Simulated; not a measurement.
Reactions of H3IOSSi (`O[SiH](S)I`).

Calculated with an electronic-structure code (gas phase, PBE0-D4/def2-TZVP geometries, no zero-point term in ΔE). CBS: MP2 limit from def2 TZ/QZ plus the TZ coupled-cluster correction, frozen cores. This one scheme is used for every species, atoms too. For atomizations the MP2-based limit and the directly extrapolated one differ by several kJ/mol either way, and by 10 to 25 for some Ge, Se and Sn compounds, so smaller differences from it don't rank the levels. DFT in def2-TZVPP. Open shells (•) are unrestricted, without spin–orbit coupling. Spin–orbit coupling would lower the free atoms: a little for O, S, Si; strongly for I. Elements past krypton have def2 core potentials. For I outer-core shells are correlated without core-valence functions, so the limit isn't a true one: a few kJ/mol of doubt a bond, and 10 to 20 or more in all where bonds break to atoms. Each species was taken in one conformer, which may not be the lowest.

```json
{"reaction": "`O[SiH](S)I` + H–F → `F[SiH](S)I` + H₂O", "r2SCAN-D4 (kJ/mol)": "-36"}
{"reaction": "`O[SiH](S)I` + `O[SiH3]` → `O[SiH2][SiH](O)S` + HI", "r2SCAN-D4 (kJ/mol)": "93"}
{"reaction": "`O[SiH](S)I` + H₂ → `O[SiH2]I` + H₂S", "r2SCAN-D4 (kJ/mol)": "51"}
{"reaction": "`O[SiH](S)I` + `C=C` → `C=C[SiH](O)I` + H₂S", "r2SCAN-D4 (kJ/mol)": "56"}
{"reaction": "`O[SiH](S)I` → 3 H• + I• + O• + S• + Si•", "r2SCAN-D4 (kJ/mol)": "2247"}
{"reaction": "`O[SiH](S)I` → HI + `O[Si]S`", "r2SCAN-D4 (kJ/mol)": "243"}
{"reaction": "`O[SiH](S)I` + `CF` → `O[SiH](I)CF` + H₂S", "r2SCAN-D4 (kJ/mol)": "79"}
{"reaction": "`O[SiH](S)I` + NH₃ → `N[SiH](S)I` + H₂O", "r2SCAN-D4 (kJ/mol)": "39"}
{"reaction": "`O[SiH](S)I` → `OI` + `[SiH]S`", "r2SCAN-D4 (kJ/mol)": "510"}
{"reaction": "`O[SiH](S)I` + `C[SiH](N)N` → `N[SiH](O)S` + `C[SiH](N)I`", "r2SCAN-D4 (kJ/mol)": "-19"}
```

Q: Give the CCSD(T)/CBS values in the same order. (Estimate.)

A: The calculation gave: -34, 100, 46, 54, 2259, 235, 79, 35, 500, -18 kJ/mol.

Largest T1 diagnostic: 0.016, for `[SiH]S`.

Wall-clock times of runs on species here (2 to 12 atoms): PBE0-D4/def2-TZVPP single point (22 runs), 0.05 to 14 s each; r2SCAN-D4/def2-TZVPP single point (22 runs), 0.2 to 20 s each; CCSD(T)/def2-TZVPP single point (22 runs), 0.1 s to 4.1 min each; PBE0-D4/def2-TZVP relaxation (22 runs), 0.15 s to 1.9 min each; PBE0-D4/def2-TZVP vibrational analysis (20 runs), 0.15 s to 2.5 min each. They ran on 2 to 4 threads of various AMD EPYC, Arm Neoverse and Intel Xeon processors (where recorded). Some hosts were shared, so the times are rough. The program was a development build.
